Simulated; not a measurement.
Species: the phosphorus ion P3+. Configuration: [Ne] 3s2 (the NIST ground configuration).

Calculated with a radial shooting solver on a logarithmic mesh with Libxc functionals: scalar-relativistic Kohn-Sham, PBE, spin-polarised, spherical densities, finite nucleus; Fermi nuclear charge, rms radius 3.1889 fm.

Energy parts (eV):
total: -9245.009
kinetic: 9276.105
electron-nucleus: -21598.834
Hartree: 3677.161
exchange-correlation: -599.441

Orbitals (lengths in bohr, moments of r in powers of bohr; <r^-3> diverges for s and p1/2; r(max) is where P^2 peaks):
| orbital | occ. | eigenvalue (eV) | r(max) | <r^-3> |
|---|---|---|---|---|
| 1s | 2 | -2123.993 | 0.06764 | - |
| 2s | 2 | -212.3935 | 0.4183 | - |
| 2p | 6 | -163.0220 | 0.3534 | 63.87 |
| 3s | 2 | -45.6131 | 1.473 | - |
| 3p | 0 | -35.3498 | 1.602 | 6.518 |
| 3d | 0 | -21.8252 | 1.837 | 0.3580 |

The highest occupied level is 3s at -45.613 eV. Summed over all electrons, <r^2> = 8.795 bohr^2, which gives a Langevin (diamagnetic) susceptibility term of -6.97 x 10^-6 cm^3/mol.

Time and hardware: the calculation behind this needed 0.11 s of wall time on one thread (processor not recorded).
